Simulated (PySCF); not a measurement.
Isomers of C8H9N3.

All values: PBE0/pcSseg-1 (PySCF) at GFN2-xTB geometries, gas phase, one conformer each.

(1) Rank by dipole moment, highest first.
A. `[CH3:1][CH:2]([CH3:3])[c:4]1[cH:5][n:6][n:7][cH:8][c:9]1[C:10]#[N:11]` with C1–C2–C4–C5 61°
B. `Cc1cccc2c1nnn2C`
C. `Cc1ccc2nn(C)nc2c1`
D. `Cc1nnn2c(C)cccc12`
E. `[CH3:1][CH2:2][c:3]1[n:4][n:5][c:6]([CH3:7])[cH:8][c:9]1[C:10]#[N:11]` with C1–C2–C3–N4 98°
F. `[CH3:1][CH2:2][c:3]1[cH:4][cH:5][cH:6][c:7]2[cH:8][n:9][n:10][n:11]12` with C1–C2–C3–C4 105°

(2) Rank by LUMO energy, lowest first.
A. `Cc1ccc2nn(C)nc2c1`
B. `[CH3:1][CH:2]([CH3:3])[c:4]1[cH:5][n:6][n:7][cH:8][c:9]1[C:10]#[N:11]` with C1–C2–C4–C5 61°
C. `CC1=C2C(=CC=C1)N=NN2C`
D. `[CH3:1][CH:2]([CH3:3])[c:4]1[cH:5][n:6][n:7][c:8]([C:9]#[N:10])[cH:11]1` with C1–C2–C4–C5 -56°
E. `[CH3:1][c:2]1[c:3]([C:4]#[N:5])[cH:6][n:7][n:8]1[CH:9]1[CH2:10][CH2:11]1` with N7–N8–C9–C10 -20°

## Answers

(1) F (4.39 D), D (4.18 D), B (3.63 D), A (3.48 D), E (2.02 D), C (0.36 D).

(2) B (-2.47 eV), D (-2.21 eV), A (-1.24 eV), C (-1.04 eV), E (-0.44 eV).

All values together:

```json
{"SMILES": "CCn1nc2ccccc2n1", "μ (D)": "0.96", "HOMO (eV)": "-6.68", "LUMO (eV)": "-1.33", "lowest IAO charge (e)": "-0.425 (C)", "highest IAO charge (e)": "+0.197 (N)", "lowest Hirshfeld charge (e)": "-0.140 (N)", "highest Hirshfeld charge (e)": "+0.120 (N)"}
{"SMILES": "Cc1ccc2nn(C)nc2c1", "μ (D)": "0.36", "HOMO (eV)": "-6.56", "LUMO (eV)": "-1.24", "lowest IAO charge (e)": "-0.423 (C)", "highest IAO charge (e)": "+0.194 (N)", "lowest Hirshfeld charge (e)": "-0.146 (N)", "highest Hirshfeld charge (e)": "+0.116 (N)"}
{"SMILES": "Cc1nnn2c(C)cccc12", "μ (D)": "4.18", "HOMO (eV)": "-6.19", "LUMO (eV)": "-1.18", "lowest IAO charge (e)": "-0.436 (C)", "highest IAO charge (e)": "+0.174 (H)", "lowest Hirshfeld charge (e)": "-0.139 (N)", "highest Hirshfeld charge (e)": "+0.071 (C)"}
{"SMILES": "Cc1c(C#N)cnn1C1CC1", "μ (D)": "5.69", "HOMO (eV)": "-7.26", "LUMO (eV)": "-0.44", "lowest IAO charge (e)": "-0.441 (C)", "highest IAO charge (e)": "+0.178 (H)", "lowest Hirshfeld charge (e)": "-0.235 (N)", "highest Hirshfeld charge (e)": "+0.070 (H)"}
{"SMILES": "CCc1nnc(C)cc1C#N", "μ (D)": "2.02", "HOMO (eV)": "-7.08", "LUMO (eV)": "-2.46", "lowest IAO charge (e)": "-0.437 (C)", "highest IAO charge (e)": "+0.174 (H)", "lowest Hirshfeld charge (e)": "-0.196 (N)", "highest Hirshfeld charge (e)": "+0.089 (C)"}
{"SMILES": "CCc1cccc2cnnn12", "μ (D)": "4.39", "HOMO (eV)": "-6.43", "LUMO (eV)": "-1.26", "lowest IAO charge (e)": "-0.416 (C)", "highest IAO charge (e)": "+0.172 (H)", "lowest Hirshfeld charge (e)": "-0.135 (N)", "highest Hirshfeld charge (e)": "+0.074 (C)"}
{"SMILES": "Cc1cccc2nnn(C)c12", "μ (D)": "4.59", "HOMO (eV)": "-6.73", "LUMO (eV)": "-1.04", "lowest IAO charge (e)": "-0.425 (C)", "highest IAO charge (e)": "+0.183 (H)", "lowest Hirshfeld charge (e)": "-0.143 (N)", "highest Hirshfeld charge (e)": "+0.063 (H)"}
{"SMILES": "CC(C)c1cnncc1C#N", "μ (D)": "3.48", "HOMO (eV)": "-7.18", "LUMO (eV)": "-2.47", "lowest IAO charge (e)": "-0.414 (C)", "highest IAO charge (e)": "+0.181 (H)", "lowest Hirshfeld charge (e)": "-0.197 (N)", "highest Hirshfeld charge (e)": "+0.086 (C)"}
{"SMILES": "CC(C)c1cnnc(C#N)c1", "μ (D)": "7.04", "HOMO (eV)": "-7.21", "LUMO (eV)": "-2.21", "lowest IAO charge (e)": "-0.416 (C)", "highest IAO charge (e)": "+0.173 (H)", "lowest Hirshfeld charge (e)": "-0.195 (N)", "highest Hirshfeld charge (e)": "+0.082 (C)"}
{"SMILES": "Cc1cccc2c1nnn2C", "μ (D)": "3.63", "HOMO (eV)": "-6.74", "LUMO (eV)": "-1.09", "lowest IAO charge (e)": "-0.426 (C)", "highest IAO charge (e)": "+0.183 (H)", "lowest Hirshfeld charge (e)": "-0.138 (N)", "highest Hirshfeld charge (e)": "+0.064 (H)"}
```

Conformers: `[CH3:1][CH2:2][n:3]1[n:4][c:5]2[cH:6][cH:7][cH:8][cH:9][c:10]2[n:11]1` with C1–C2–N3–N4 -89°; `[CH3:1][c:2]1[c:3]([C:4]#[N:5])[cH:6][n:7][n:8]1[CH:9]1[CH2:10][CH2:11]1` with N7–N8–C9–C10 -20°; `[CH3:1][CH2:2][c:3]1[n:4][n:5][c:6]([CH3:7])[cH:8][c:9]1[C:10]#[N:11]` with C1–C2–C3–N4 98°; `[CH3:1][CH2:2][c:3]1[cH:4][cH:5][cH:6][c:7]2[cH:8][n:9][n:10][n:11]12` with C1–C2–C3–C4 105°; `[CH3:1][CH:2]([CH3:3])[c:4]1[cH:5][n:6][n:7][cH:8][c:9]1[C:10]#[N:11]` with C1–C2–C4–C5 61°; `[CH3:1][CH:2]([CH3:3])[c:4]1[cH:5][n:6][n:7][c:8]([C:9]#[N:10])[cH:11]1` with C1–C2–C4–C5 -56°.

Run times: 10 timed runs behind this (PBE0/pcSseg-1 NMR shielding; inputs of 20 atoms) needed 46 s to 3 min of wall time each (median 53 s), on one thread of various Arm Neoverse and Intel Xeon processors (where recorded). Some hosts were shared, so the times are rough.
